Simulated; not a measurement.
Geometry optimisation, DFT PBE, scalar-relativistic, plane waves, PAW.

Input:

```yaml
crystal:
  lattice:
    - [5.048742, 0.0, 0.0]
    - [2.524371, 4.372339, 0.0]
    - [0.0, 0.0, 17.486426]
  atoms:
    - { symbol: H, position: [0.1666667, 0.1666667, 0.0571872] }
    - { symbol: H, position: [0.6666667, 0.1666667, 0.0571872] }
    - { symbol: H, position: [0.1666667, 0.6666667, 0.0571872] }
    - { symbol: H, position: [0.6666667, 0.6666667, 0.0571872] }
    - { symbol: C, position: [0.1666667, 0.1666667, 0.1200932] }
    - { symbol: C, position: [0.6666667, 0.1666667, 0.1200932] }
    - { symbol: C, position: [0.1666667, 0.6666667, 0.1200932] }
    - { symbol: C, position: [0.6666667, 0.6666667, 0.1200932] }
    - { symbol: C, position: [-0.1666667, 0.3333333, 0.1495609] }
    - { symbol: C, position: [0.3333333, 0.3333333, 0.1495609] }
    - { symbol: C, position: [-0.1666667, 0.8333333, 0.1495609] }
    - { symbol: C, position: [0.3333333, 0.8333333, 0.1495609] }
    - { symbol: C, position: [-0.1666667, 0.3333333, 0.237964] }
    - { symbol: C, position: [0.3333333, 0.3333333, 0.237964] }
    - { symbol: C, position: [-0.1666667, 0.8333333, 0.237964] }
    - { symbol: C, position: [0.3333333, 0.8333333, 0.237964] }
    - { symbol: C, position: [0.0, 0.0, 0.2674318] }
    - { symbol: C, position: [0.5, 0.0, 0.2674318] }
    - { symbol: C, position: [0.0, 0.5, 0.2674318] }
    - { symbol: C, position: [0.5, 0.5, 0.2674318] }
    - { symbol: Cl, position: [0.5, 0.0, 0.3709406] }
    - { symbol: Cl, position: [0.0, 0.5, 0.3709406] }
    - { symbol: Cl, position: [0.5, 0.5, 0.3709406] }
    - { symbol: In, position: [-0.0133639, 0.6789371, 0.5041868] }
basis:
  ecutwfc: 420.0
kpoints:
  mp_grid: { grid: [3, 3, 1] }
hamiltonian:
  xc: pbe
  pseudopotentials: { kind: paw, paw: { folder: soft_1 } }
scf:
  occupations: { method: gaussian, width: 0.02 }
  lower_state_search: "off"
relax:
  f_tol: 0.03
  max_steps: 60
  adjacent_minimum: "off"
  constraints: [{ sites: [0, 1, 2, 3, 4, 5, 6, 7, 8, 9, 10, 11] }]
```

Command:

```bash
$ dft run input.yaml --threads 2 --pin off --max-ram 5120MiB --backend cpu --events-out ev --progress --plain --runs-dir out
```

Q: Where does it end, and by what steps?

A: It converged. The force dipped under the threshold on the way, but the program's further checks kept it going. Limits of this set-up: coarse k mesh, thin slab, slab without dipole correction. After 39 steps the energy has fallen by 5.614 eV; Cl23 moved furthest, 5.29 Å. Parted: C20–Cl23 (1.81 → 6.83 Å), Cl22–In24 (2.49 → 4.00 Å).

```json
{"step": "0", "energy less start (eV)": "0.0000", "largest force component (eV/Å)": "1.867", "accepted": "yes"}
{"step": "2", "energy less start (eV)": "-0.4658", "largest force component (eV/Å)": "0.268", "accepted": "yes"}
{"step": "4", "energy less start (eV)": "-0.8410", "largest force component (eV/Å)": "1.005", "accepted": "yes"}
{"step": "6", "energy less start (eV)": "-2.0293", "largest force component (eV/Å)": "0.632", "accepted": "yes"}
{"step": "8", "energy less start (eV)": "-2.4872", "largest force component (eV/Å)": "0.619", "accepted": "yes"}
{"step": "10", "energy less start (eV)": "-2.7294", "largest force component (eV/Å)": "0.657", "accepted": "yes"}
{"step": "12", "energy less start (eV)": "-3.1269", "largest force component (eV/Å)": "1.013", "accepted": "yes"}
{"step": "14", "energy less start (eV)": "-3.6018", "largest force component (eV/Å)": "1.028", "accepted": "yes"}
{"step": "16", "energy less start (eV)": "-4.2085", "largest force component (eV/Å)": "0.932", "accepted": "yes"}
{"step": "18", "energy less start (eV)": "-4.7871", "largest force component (eV/Å)": "0.626", "accepted": "yes"}
{"step": "20", "energy less start (eV)": "-5.0710", "largest force component (eV/Å)": "0.253", "accepted": "yes"}
{"step": "22", "energy less start (eV)": "-5.2440", "largest force component (eV/Å)": "0.221", "accepted": "yes"}
{"step": "24", "energy less start (eV)": "-5.4127", "largest force component (eV/Å)": "0.171", "accepted": "yes"}
{"step": "26", "energy less start (eV)": "-5.4864", "largest force component (eV/Å)": "0.078", "accepted": "yes"}
{"step": "28", "energy less start (eV)": "-5.5049", "largest force component (eV/Å)": "0.097", "accepted": "yes"}
{"step": "30", "energy less start (eV)": "-5.5117", "largest force component (eV/Å)": "0.030", "accepted": "yes"}
{"step": "32", "energy less start (eV)": "-5.5191", "largest force component (eV/Å)": "0.061", "accepted": "yes"}
{"step": "34", "energy less start (eV)": "-5.5668", "largest force component (eV/Å)": "0.162", "accepted": "yes"}
{"step": "36", "energy less start (eV)": "-5.6110", "largest force component (eV/Å)": "0.045", "accepted": "yes"}
{"step": "38", "energy less start (eV)": "-5.6127", "largest force component (eV/Å)": "0.024", "accepted": "yes"}
{"step": "39", "energy less start (eV)": "-5.6135", "largest force component (eV/Å)": "0.023", "accepted": "yes"}
```

```xyz
24
Lattice="5.0487 0.0000 0.0000 2.5244 4.3723 0.0000 0.0000 0.0000 17.4864" Properties=species:S:1:pos:R:3
H 1.262 0.729 1.000
H 3.787 0.729 1.000
H 2.524 2.915 1.000
H 5.049 2.915 1.000
C 1.262 0.729 2.100
C 3.787 0.729 2.100
C 2.524 2.915 2.100
C 5.049 2.915 2.100
C 0.000 1.457 2.615
C 2.524 1.457 2.615
C 1.262 3.644 2.615
C 3.787 3.644 2.615
C 0.001 1.458 4.175
C 2.552 1.484 4.190
C 1.299 3.654 4.189
C 3.811 3.657 4.314
C 0.029 0.015 4.559
C 2.601 0.044 4.707
C 1.254 2.181 4.677
C 3.814 2.204 4.560
Cl 3.079 0.319 6.480
Cl 0.951 2.002 6.470
Cl 2.955 4.886 10.962
In 0.437 3.438 10.167
```

Whether the end is a true minimum wasn't checked by a vibrational analysis.

The run took 3.2 min on 2 threads of Arm Neoverse V2, on a shared host, peak memory 0.67 GiB.
